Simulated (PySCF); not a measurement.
# Vertical ionisation of several complexes

Computed with PySCF 2.14.0, PBE, def2-SVP on the ligands and scalar-relativistic core potentials on the metal (def2; Stuttgart 1997 for actinides; CRENBL for Ra), no spin-orbit coupling, vacuum. One electron is taken off at the relaxed geometry; the lower of the one or two spin states computed is given. Charges are Mulliken's.

```tsv
compound	state	point group	M–first ligand (Å)	ionisation energy (eV)	−ε(HOMO) (eV)	state after	change of charge on M (e)	spin on M after (e)
Bi(CH3)(OH)2	singlet	C1, nearly Cs	2.267	8.72	5.69	doublet	0.33	0.20
PbI2	singlet	C2v	2.857	8.72	6.11	doublet	0.21	-0.06
ReO3F	singlet	C3v	1.713	12.08	8.47	doublet	0.24	-0.16
Ra(OH)2(NH3)	singlet	C1	2.383	7.23	4.20	doublet	0.48	0.01
```

Problem. What follows for compound HgF2(H2O)2, state singlet, point group C2, M–first ligand (Å) 1.995?

Solution. ionisation energy (eV): 10.09, −ε(HOMO) (eV): 6.94, state after: doublet, change of charge on M (e): 0.21, spin on M after (e): 0.09.

One start shape was tried for each compound. Distances are means of the shortest metal–ligand contacts. Open shells may have lower solutions than those found.

Time and hardware: 15 timed runs behind this (inputs of 3 to 9 atoms) needed 3.3 s to 2.3 min of wall time each (median 12 s), on 2 threads of various AMD EPYC and Arm Neoverse processors. The hosts were shared with other jobs.
